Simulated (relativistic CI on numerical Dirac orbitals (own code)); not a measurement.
**Slater and spin-orbit integrals, Am LXXII**

Method of calculation: Dirac-Coulomb-Breit CI, KLI orbitals optimised for each configuration, model QED (radiative potential, 1s self-energy scaled to tabulated hydrogen-like ionisation energies), unscaled Slater integrals (own radial code, finite nucleus).

Slater integrals F^k, G^k are unscaled and averaged over j, outside the closed core [Ne]; ζ comes from projecting the Hamiltonian with its Breit term on Σ l·s of the shell.

- 3s2.3p6.3d6: F^2(3d,3d) = 814500, F^4(3d,3d) = 526120, ζ(3d) = 740920 cm⁻¹; <r>(3d) = 0.1253, <r^2>(3d) = 0.0182 (bohr units).
- 3s2.3p5.3d7: ζ(3p) = 6.0875e+06, F^2(3d,3d) = 813750, F^4(3d,3d) = 525620, F^2(3p,3d) = 708400, G^1(3p,3d) = 753860, G^3(3p,3d) = 501880, ζ(3d) = 736900 cm⁻¹; <r>(3p) = 0.1377, <r^2>(3p) = 0.02213, <r>(3d) = 0.1254, <r^2>(3d) = 0.01823 (bohr units).
- 3s2.3p4.3d8: F^2(3p,3p) = 696750, ζ(3p) = 6.0864e+06, F^2(3d,3d) = 812980, F^4(3d,3d) = 525090, F^2(3p,3d) = 708060, G^1(3p,3d) = 753920, G^3(3p,3d) = 501800, ζ(3d) = 732900 cm⁻¹; <r>(3p) = 0.1378, <r^2>(3p) = 0.02216, <r>(3d) = 0.1255, <r^2>(3d) = 0.01826 (bohr units).

(1) Give the Racah parameters of the d shell in 3s2.3p6.3d6.

Averages of the first 10 configurations, taken without configuration mixing, which lowers the lowest level and can move excited configurations by several eV; other configurations of the list can lie among them:

| Configuration | Parity | States | Average energy above the lowest level (eV) |
| --- | --- | --- | --- |
| 3s2.3p6.3d6 | even | 210 | 380.9 |
| 3s2.3p5.3d7 | odd | 720 | 1377.6 |
| 3s2.3p4.3d8 | even | 675 | 2385.9 |
| 3s.3p6.3d7 | even | 240 | 2486.0 |
| 3p6.3d8 | even | 45 | 4606.6 |
| 3s.3p5.3d8 | odd | 540 | 3480.4 |
| 3s2.3p6.3d5.4s | even | 504 | 3642.5 |
| 3s2.3p6.3d5.4p | odd | 1512 | 4067.0 |
| 3s2.3p4.3d7.4s | even | 3600 | 5622.2 |
| 3s2.3p6.3d5.4d | even | 2520 | 4455.5 |

## Answers

(1) B = F²/49 − 5F⁴/441 = 10657 cm⁻¹ and C = 35F⁴/441 = 41756 cm⁻¹.

Time and hardware: the calculation behind this took 1.9 s (wall time) on one thread (processor not recorded).
